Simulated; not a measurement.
Geometry optimisation, RKS PBE0/STO-3G.

The input (input.yaml):

```yaml
crystal:
  periodic: [false, false, false]
  atoms:
    - { symbol: C, position_ang: [-1.551, -0.183, -0.7795] }
    - { symbol: C, position_ang: [-0.4364, -0.4009, 0.149] }
    - { symbol: F, position_ang: [-0.9127, -1.1317, 1.1839] }
    - { symbol: C, position_ang: [0.4475, 0.8885, 0.5448] }
    - { symbol: Si, position_ang: [1.8302, -0.2454, 0.2498] }
    - { symbol: O, position_ang: [0.6512, -1.0517, -0.5638] }
    - { symbol: H, position_ang: [-2.0214, -1.0799, -1.1129] }
    - { symbol: H, position_ang: [-1.2436, 0.4285, -1.6905] }
    - { symbol: H, position_ang: [-2.3713, 0.4648, -0.2462] }
    - { symbol: H, position_ang: [0.2154, 1.223, 1.5957] }
    - { symbol: H, position_ang: [0.2819, 1.7191, -0.1237] }
    - { symbol: H, position_ang: [2.8859, 0.3056, -0.627] }
    - { symbol: H, position_ang: [2.2447, -0.9717, 1.4352] }
basis:
  gaussian: { orbitals: STO-3G }
hamiltonian:
  xc: pbe0
relax:
  f_tol: 0.02
  max_steps: 40
```

Run as:

```bash
$ dft run input.yaml --threads 1 --pin off --max-ram 2048MiB --backend cpu --events-out ev --progress --plain --runs-dir out
```

Problem. Where does it end, and by what steps?

Solution. The forces met the threshold. Limits of this set-up: minimal basis. After 10 steps the energy has fallen by 0.947 eV; H13 moved furthest, 0.63 Å.

| step | energy less start (eV) | largest force component (eV/Å) | accepted |
| --- | --- | --- | --- |
| 0 | 0.0000 | 4.837 | yes |
| 1 | -0.8072 | 1.714 | yes |
| 2 | -0.9003 | 0.424 | yes |
| 3 | -0.9170 | 0.153 | yes |
| 4 | -0.9260 | 0.145 | yes |
| 5 | -0.9359 | 0.184 | yes |
| 6 | -0.9411 | 0.187 | yes |
| 7 | -0.9455 | 0.061 | yes |
| 8 | -0.9464 | 0.061 | yes |
| 9 | -0.9467 | 0.022 | yes |
| 10 | -0.9467 | 0.007 | yes |

```xyz
13
Properties=species:S:1:pos:R:3
C -1.506 -0.106 -0.914
C -0.509 -0.416 0.254
F -1.213 -0.997 1.310
C 0.370 0.824 0.726
Si 1.822 -0.213 0.195
O 0.554 -1.347 -0.192
H -1.971 -1.037 -1.262
H -0.972 0.358 -1.753
H -2.291 0.579 -0.569
H 0.259 1.013 1.799
H 0.157 1.741 0.167
H 2.574 0.237 -0.958
H 2.747 -0.670 1.212
```

Whether the end is a true minimum wasn't checked by a vibrational analysis.

Time of the run: 29 s on 1 thread of Intel(R) Xeon(R) Platinum 8488C (Sapphire Rapids), on a shared host, peak memory 0.17 GiB.
